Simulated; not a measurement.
One start relaxed at several levels (unnamed code in def2-TZVP with def2 ECPs; the program runs unrestricted): MoCl5, multiplicity 2.

```xyz
6

Mo     0.0007    -0.0207    -0.0022
Cl     1.8781    -0.4174    -1.1501
Cl     0.9728    -1.0014     1.8814
Cl    -0.9878     1.0268    -1.8742
Cl    -1.5846    -1.5033     0.0047
Cl    -0.2791     1.9160     1.1405
```
Charge 0, spin multiplicity 2.

Bonds are judged by distance (1.2 times the sum of covalent radii, 1.32 for bridging hydrogen, 1.5 where pieces are held stiffly; atoms across a flat four-ring of two O, N, S or halogen bridges, and doubly bridged s-block atoms, are not joined).

The multiplicity alone is fixed; the levels may sit in different spatial states.

```csv
level,first stationary point,lowering from it (kcal/mol),final structure,point group,Cl–Mo bonds (Å),lowest mode (cm⁻¹),"rough cost (core-s, shared machine)"
PBE,minimum,0.0,"same bonds, trigonal bipyramidal",Cs,2.233 to 2.316,52,900
r2SCAN,minimum,0.0,"same bonds, trigonal bipyramidal",Cs,2.222 to 2.308,54,2000
B3LYP (VWN5),minimum,0.0,"same bonds, trigonal bipyramidal",C2v,2.231 to 2.320,47,2000
PBE0,minimum,0.0,"same bonds, trigonal bipyramidal",C2v,2.204 to 2.293,40,2000
```

No other multiplicity that converged ends lower. At the end point <S²> = 0.76. Spin–orbit coupling is left out, which matters for heavy atoms.
